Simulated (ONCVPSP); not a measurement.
## PW91 ONCV dataset for Cf (Z = 98), fully relativistic all-electron reference.

ONCVPSP 4.0.1 input, shortened (lines: element, Z, core and valence counts, functional; n l f; lmax; l rc ep ncon nbas qcut; lloc lpopt rc5 dvloc0; l nproj debl; icmod fcfact rcfact), PW91, fully relativistic:

```
  Cf 98.00   13    4  -109134      upf
    1    0    2.00
    2    0    2.00
    2    1    6.00
    3    0    2.00
    3    1    6.00
    3    2   10.00
    4    0    2.00
    4    1    6.00
    4    2   10.00
    4    3   14.00
    5    0    2.00
    5    1    6.00
    5    2   10.00
    5    3   10.00
    6    0    2.00
    6    1    6.00
    7    0    2.00
    3
    0    2.00    0.00    4    8    7.30
    1    2.10    0.00    3    8    6.40
    2    2.05    0.12    4    6    4.60
    3    0.95    0.00    4    8   11.80
    4    5    0.85    0.00
    0    2    1.00
    1    3    0.70
    2    2    1.50
    3    3    3.00
    3    4.00    1.15
```

Open shells are filled in proportion to 2j + 1.

(1) Is a potential produced?

Answers

(1) No. ONCVPSP 4.0.1 stopped with "test_data: must have ncon+3 <= nbas <= ncon+5, l= 2": the input breaks a rule of the program on the basis size: nbas must lie between ncon + 3 and ncon + 5.

The ONCVPSP run behind this lasted 0.01 s of wall time on one thread (processor not recorded).
